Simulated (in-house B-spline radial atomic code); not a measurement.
Configurations of Lr IX (Lr8+), with energies counted from [Rn] (5f5/2)6 (5f7/2)3. Level of theory: Dirac-Hartree-Fock, average of each configuration as written, Fermi nucleus of rms radius 5.94651 fm; calculated with a B-spline radial code for spherical atoms. Energies include first-order Breit, QED and recoil terms.

Occupations are held fixed; configurations that lie above the ionisation limit could autoionise.

```csv
configuration,E - E(ref) (eV),highest orbital,its <r> (bohr)
[Xe] 4f14 5d10 (5f5/2)3 (5f7/2)6 6s2 (6p1/2)2 (6p3/2)3 (7d3/2)1,94.483,7d3/2,3.038
[Xe] 4f14 5d10 (5f5/2)4 (5f7/2)5 6s2 (6p1/2)2 (6p3/2)3 (7g9/2)1,123.56,7g9/2,6.201
[Xe] 4f14 (5d3/2)3 (5d5/2)6 (5f5/2)3 (5f7/2)6 6s2 6p6 (7p3/2)1,256.9,7p3/2,2.571
[Xe] 4f14 (5d3/2)4 (5d5/2)5 (5f5/2)4 (5f7/2)5 6s2 6p6 (10p3/2)1,286.27,10p3/2,8.115
[Xe] 4f14 (5d3/2)3 (5d5/2)6 (5f5/2)4 (5f7/2)5 6s2 6p6 (7g9/2)1,302.48,7g9/2,6.079
[Xe] (4f5/2)5 (4f7/2)8 5d10 (5f5/2)6 (5f7/2)3 6s2 6p6 (9d5/2)1,802.64,9d5/2,6.779
```

Q: Order these further configurations by energy, lowest first.
A. [Rn] (5f7/2)8 (8g7/2)1
B. [Rn] (5f5/2)5 (5f7/2)4
C. [Rn] (5f5/2)1 (5f7/2)8
D. [Xe] 4f14 (5d3/2)3 (5d5/2)6 (5f5/2)6 (5f7/2)3 6s2 6p6 8s1
E. [Rn] (5f5/2)6 (5f7/2)2 (10d5/2)1

A: B (4.3948 eV), C (13.941 eV), E (123.39 eV), A (141.37 eV), D (269.65 eV).

Q: How far above the reference does [Xe] 4f14 5d10 (5f5/2)6 (5f7/2)3 6s2 (6p1/2)1 (6p3/2)4 (8d5/2)1 lie?

A: 130.83 eV; its least bound orbital is 8d5/2 with <r> = 4.795 bohr.

Run times: 13 timed runs behind this took 1.5 to 1.9 s of wall time each (median 1.7 s), on one thread (processor not recorded).
